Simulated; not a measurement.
Program: an electronic-structure code.

Input:

```yaml
crystal:
  periodic: [false, false, false]
  atoms:
    - { symbol: B, position_ang: [-0.92035, -0.263285, -0.02305] }
    - { symbol: C, position_ang: [0.541694, -0.820154, 0.214704] }
    - { symbol: C, position_ang: [1.48296, -0.688441, -0.989742] }
    - { symbol: O, position_ang: [-1.452283, -0.301448, -1.276155] }
    - { symbol: O, position_ang: [-1.708938, 0.247784, 0.980291] }
    - { symbol: H, position_ang: [-0.241952, 3.161463, 1.554294] }
    - { symbol: H, position_ang: [-0.664406, 2.570251, 1.328391] }
    - { symbol: H, position_ang: [0.991962, -0.349798, 1.108761] }
    - { symbol: H, position_ang: [0.431736, -1.890962, 0.480466] }
    - { symbol: H, position_ang: [1.050807, -1.167898, -1.881632] }
    - { symbol: H, position_ang: [1.658878, 0.369422, -1.246117] }
    - { symbol: H, position_ang: [2.465267, -1.150366, -0.798931] }
    - { symbol: H, position_ang: [-2.356979, 0.03975, -1.294412] }
    - { symbol: H, position_ang: [-1.278496, 0.243781, 1.843033] }
basis:
  gaussian: { orbitals: def2-SVP }
hamiltonian:
  xc: b3lyp
  dispersion: d4
neb:
  order_check: false
  images: 7
  f_tol: 0.05
  max_iterations: 6
  final_atoms:
    - { symbol: B, position: [-1.96806786, 0.68646923, 0.13351624] }
    - { symbol: C, position: [1.48308796, -0.0447616, 0.6305428] }
    - { symbol: C, position: [1.52531764, -0.46129032, -0.83861048] }
    - { symbol: O, position: [-1.94970298, 0.52672757, -1.2128385] }
    - { symbol: O, position: [-2.10481167, -0.40858197, 0.93640289] }
    - { symbol: H, position: [1.41439658, 1.05095148, 0.73515965] }
    - { symbol: H, position: [-1.86553747, 1.80760622, 0.57135698] }
    - { symbol: H, position: [2.38433368, -0.37258714, 1.17393692] }
    - { symbol: H, position: [0.60927098, -0.47782433, 1.14209795] }
    - { symbol: H, position: [0.62014499, -0.12936141, -1.36988338] }
    - { symbol: H, position: [2.39315078, -0.02490255, -1.35932695] }
    - { symbol: H, position: [1.59441519, -1.55655106, -0.94508426] }
    - { symbol: H, position: [-2.03893006, -0.40112038, -1.47386736] }
    - { symbol: H, position: [-2.09716776, -0.19467474, 1.87649852] }
  initial_path: idpp
```

Command:

```bash
$ dft run input.yaml --threads 2 --pin off --max-ram 3072MiB --backend cpu --events-out ev --progress --plain --runs-dir out
```

**Question.** What does the program answer?

**Answer.** The input was rejected before any iteration.

```
Error: 14 input errors — fix all and re-run
  1. invalid value for `neb.final_atoms`: atom 0 takes position alone, and under basis.gaussian position_ang alone
  2. invalid value for `neb.final_atoms`: atom 1 takes position alone, and under basis.gaussian position_ang alone
  3. invalid value for `neb.final_atoms`: atom 2 takes position alone, and under basis.gaussian position_ang alone
  4. invalid value for `neb.final_atoms`: atom 3 takes position alone, and under basis.gaussian position_ang alone
  5. invalid value for `neb.final_atoms`: atom 4 takes position alone, and under basis.gaussian position_ang alone
  6. invalid value for `neb.final_atoms`: atom 5 takes position alone, and under basis.gaussian position_ang alone
  7. invalid value for `neb.final_atoms`: atom 6 takes position alone, and under basis.gaussian position_ang alone
[...]
 12. invalid value for `neb.final_atoms`: atom 11 takes position alone, and under basis.gaussian position_ang alone
 13. invalid value for `neb.final_atoms`: atom 12 takes position alone, and under basis.gaussian position_ang alone
 14. invalid value for `neb.final_atoms`: atom 13 takes position alone, and under basis.gaussian position_ang alone
```

Cost: the B3LYP-D4/def2-SVP path search behind this (14 atoms in its input) lasted 0.02 s of wall time on 2 threads of Arm Neoverse V1. The host was shared, and the program was a development build.
